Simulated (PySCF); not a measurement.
Rf⁹²⁺: ionisation energy

Rf⁹²⁺ [Ne] 3s2 (1S) → Rf⁹³⁺ [Ne] 3s1 (2S), as a difference of total energies. Computed with PySCF 2.14 in an uncontracted even-tempered set (16 s from 39 bohr⁻², ratio 2.5; 13 p from 51 bohr⁻², ratio 2.5; 4 d from 180 bohr⁻², ratio 2.7; 4 f from 270 bohr⁻², ratio 2.7), with the spin-free X2C one-electron Hamiltonian (Gaussian nucleus). Correlated levels: outer shells: 1s2 frozen; virtual orbitals above 40 to 60 times the deepest correlated orbital energy dropped. The calculations carry no spin-orbit coupling.

| method | ionisation energy (eV) |
| --- | --- |
| UHF | 16479.1 |
| MP2 (outer shells) | 16482.0 |
| SCS-MP2 (outer shells) | 16482.2 |
| CCSD (outer shells) | 16482.1 |
| CCSD(T) (outer shells) | 16482.1 |

Problem. How much does correlation contribute at CCSD(T) (outer shells)?

Solution. 16482.1 − (16479.1) = 3.0 eV, measured against UHF.

Breit and QED terms and the two-electron picture change are absent.

For comparison: 16400 ± 400 eV (theoretical estimate listed by NIST; NIST Atomic Spectra Database, ionization energies).
